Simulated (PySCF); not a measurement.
The aim was a calculation of the hydroxymethyl radical CH2OH, doublet, at a GFN2-xTB geometry with PySCF with WB97X/STO-3G.

PySCF was given this input:
```python
from pyscf import gto, scf, dft

mol = gto.Mole()
mol.atom = '''
C 
O  1 1.365041
H  1 1.070659 2 114.069499
H  1 1.073830 3 121.313519 2 155.957083
H  2 0.962590 1 110.097430 3 175.438869
'''
mol.basis = 'sto-3g'
mol.spin = 3
mol.verbose = 4
mol.build()

mf = dft.UKS(mol)
mf.xc = 'wb97x'
mf.kernel()
```

The log (banner, timings and long lists left out):

```
PySCF version 2.14.0

[INPUT] verbose = 4
[INPUT] num. atoms = 5
[INPUT] num. electrons = 17
[INPUT] charge = 0
[INPUT] spin (= nelec alpha-beta = 2S) = 3
[INPUT] symmetry False subgroup None
[INPUT] Mole.unit = angstrom
[INPUT] Symbol           X                Y                Z      unit          X                Y                Z       unit  Magmom
[INPUT]  1 C      0.000000000000   0.000000000000   0.000000000000 AA    0.000000000000   0.000000000000   0.000000000000 Bohr   0.0
[INPUT]  2 O      1.365041000000   0.000000000000   0.000000000000 AA    2.579553638802   0.000000000000   0.000000000000 Bohr   0.0
[INPUT]  3 H     -0.436662343600   0.000000000000   0.977566719954 AA   -0.825172238315   0.000000000000   1.847333369203 Bohr   0.0
[INPUT]  4 H     -0.537356044421  -0.373772690072  -0.851265720313 AA   -1.015455755335  -0.706328017078  -1.608659070623 Bohr   0.0
[INPUT]  5 H      1.695803837864  -0.071886736546  -0.901114726490 AA    3.204604814550  -0.135846244060  -1.702860039878 Bohr   0.0

nuclear repulsion = 35.3488988788506
number of shells = 9
number of NR pGTOs = 39
number of NR cGTOs = 13
basis = sto-3g
ecp = {}

******** <class 'pyscf.dft.uks.UKS'> ********
method = UKS
initial guess = minao
damping factor = 0
level_shift factor = 0
DIIS = <class 'pyscf.scf.diis.CDIIS'>
diis_start_cycle = 1
diis_space = 8
diis_damp = 0
SCF conv_tol = 1e-09
SCF conv_tol_grad = None
SCF max_cycles = 50
direct_scf = True
direct_scf_tol = 1e-13
number electrons alpha = 10  beta = 7
XC library pyscf.dft.libxc version 7.1.2
    S. Lehtola, C. Steigemann, M. J. T. Oliveira, and M. A. L. Marques,  SoftwareX 7, 1–5 (2018)
XC functionals = wb97x
    J.-D. Chai and M. Head-Gordon,  J. Chem. Phys. 128, 084106 (2008)
radial grids:
    Treutler-Ahlrichs [JCP 102, 346 (1995); DOI:10.1063/1.469408] (M4) radial grids

becke partition: Becke, JCP 88, 2547 (1988); DOI:10.1063/1.454033
pruning grids: <function nwchem_prune>
grids dens level: 3
symmetrized grids: False
atomic radii adjust function: <function treutler_atomic_radii_adjust>
small_rho_cutoff = 0
Set gradient conv threshold to 3.16228e-05
tot grids = 57624
init E= -113.606781965165

cycle= 1 E= -112.880266844933  delta_E= 0.727  |g|= 0.338  |ddm|=  2.9

cycle= 2 E= -112.919113412817  delta_E= -0.0388  |g|= 0.361  |ddm|= 0.887

cycle= 3 E= -113.00332208065  delta_E= -0.0842  |g|= 0.0632  |ddm|= 0.491

cycle= 4 E= -113.013956563411  delta_E= -0.0106  |g|= 0.0361  |ddm|= 0.204

cycle= 5 E= -113.022081032747  delta_E= -0.00812  |g|= 0.0254  |ddm|= 0.227

cycle= 6 E= -113.027532379216  delta_E= -0.00545  |g|= 0.0224  |ddm|= 0.165

cycle= 7 E= -113.033043959841  delta_E= -0.00551  |g|= 0.0209  |ddm|= 0.181
cycle= 8 E= -113.044919974385  delta_E= -0.0119  |g|= 0.0206  |ddm|= 0.637

cycle= 9 E= -113.04546499392  delta_E= -0.000545  |g|= 0.0131  |ddm|= 0.043

cycle= 10 E= -113.046072428865  delta_E= -0.000607  |g|= 0.00798  |ddm|= 0.128

cycle= 11 E= -113.046179784498  delta_E= -0.000107  |g|= 0.00337  |ddm|= 0.031

cycle= 12 E= -113.046221849136  delta_E= -4.21e-05  |g|= 0.00112  |ddm|= 0.0327

cycle= 13 E= -113.046228021777  delta_E= -6.17e-06  |g|= 0.000657  |ddm|= 0.02

cycle= 14 E= -113.046228571808  delta_E= -5.5e-07  |g|= 0.000282  |ddm|= 0.00329

cycle= 15 E= -113.046228760196  delta_E= -1.88e-07  |g|= 7.33e-05  |ddm|= 0.0035

cycle= 16 E= -113.046228769932  delta_E= -9.74e-09  |g|= 1.66e-05  |ddm|= 0.000473

cycle= 17 E= -113.046228771554  delta_E= -1.62e-09  |g|= 4.85e-06  |ddm|= 0.000195

cycle= 18 E= -113.046228771605  delta_E= -5.11e-11  |g|= 2.28e-06  |ddm|= 4.74e-05

Extra cycle  E= -113.046228771621  delta_E= -1.59e-11  |g|= 1.56e-06  |ddm|= 6.06e-06
converged SCF energy = -113.046228771621  <S^2> = 3.7550771  2S+1 = 4.0025377
```

### Question
Diagnose this run.

### Answer
The spin was typed as 3, another state of the same parity. The run ends without an error, but with the wrong result: -113.04623 Eh against -113.49372 Eh for the correct input (280.8 kcal/mol). Signs: electrons (alpha, beta) 10, 7 in place of 9, 8; <S^2> 3.76 in place of 0.75. Mend: spin=1.
```diff
 mol.basis = 'sto-3g'
-mol.spin = 3
+mol.spin = 1
 mol.build()
```
